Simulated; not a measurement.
`CBC(C)=S` + H₂Se → `CC(=S)[SeH]` + `BC`  (substitution at a C–B bond)

Computed with an electronic-structure code on PBE0-D4/def2-TZVP structures; ΔE is electronic, products minus reactants. CCSD(T)/CBS adds triple-zeta CCSD(T) − MP2 to the extrapolated MP2 energy (def2 sets, frozen cores). This one scheme is used for every species. Functionals use def2-TZVPP. For Se outer-core shells are correlated without core-valence functions, which leaves a few kJ/mol of doubt a bond. Scalar relativity is left out up to krypton. Each species was taken in one conformer, which may not be the lowest. Close contacts that the SMILES don't draw, and that count in the energies: S···B 2.24 Å in `CBC(C)=S`.

`CBC(C)=S`:

```xyz
12

C    -1.348    0.689   -1.149
B    -0.114    0.956   -0.209
C     0.414   -0.095    0.778
C     1.294   -1.270    0.817
S    -0.457    0.586    1.976
H    -0.973    0.506   -2.165
H    -1.951   -0.174   -0.857
H    -2.000    1.563   -1.218
H     0.552    1.946   -0.343
H     1.354   -1.724    1.806
H     2.293   -0.977    0.476
H     0.936   -2.007    0.089
```

H₂Se:

Z-matrix (Å, degrees):
```
Se
H 1 1.467
H 1 1.467 2 91.2
```

`CC(=S)[SeH]`:

Cartesian coordinates in Å:
```
C 0.526 -0.387 0.557
C -0.074 -0.135 -0.788
S 0.339 -0.918 -2.141
Se -1.410 1.203 -0.878
H 0.985 0.527 0.945
H -0.249 -0.689 1.268
H 1.279 -1.170 0.488
H -1.396 1.568 0.550
```

`BC`:

Cartesian coordinates in Å:
```
B -0.097 -0.519 -0.703
C 0.142 0.421 0.504
H -0.732 -0.155 -1.652
H 0.291 -1.653 -0.686
H 0.120 1.488 0.273
H -0.736 0.236 1.149
H 1.013 0.181 1.115
```

Is it downhill or uphill in electronic energy at CCSD(T)/CBS, and by how much? (An estimate is asked.)

The program gave: Uphill: ΔE = +11.4 kcal/mol.

What do these levels give: PBE0-D4, B2PLYP, r2SCAN, SCS-MP2/def2-TZVPP, CCSD(T)/def2-TZVPP, MP2/CBS(def2)? (An estimate is asked.)

Computed: PBE0-D4 13.5, B2PLYP 10.9, r2SCAN 12.8, SCS-MP2/def2-TZVPP 9.3, CCSD(T)/def2-TZVPP 11.6, MP2/CBS(def2) 10.0 kcal/mol.

Largest T1 diagnostic among the species: 0.018.

In def2-TZVPP, CCSD(T) changes the Hartree–Fock value by +2.7 kcal/mol (the triples alone add +0.4 kcal/mol) and MP2 changes it by +1.3 kcal/mol.

Wall-clock times of runs on species here (3 to 12 atoms): PBE0-D4/def2-TZVPP single point (4 runs), 0.56 to 3.1 s each on 2 to 4 threads; PBE0-D4/def2-TZVP relaxation (4 runs), 3.7 to 31 s each on 2 to 4 threads; PBE0-D4/def2-TZVP vibrational analysis (2 runs), 4.5 to 38 s each on 2 threads; CCSD(T)/def2-TZVPP single point (4 runs), 1.4 s to 2.4 min each on 2 to 4 threads. They ran on various AMD EPYC and Arm Neoverse processors (where recorded). Some hosts were shared, so the times are rough. The program was a development build.
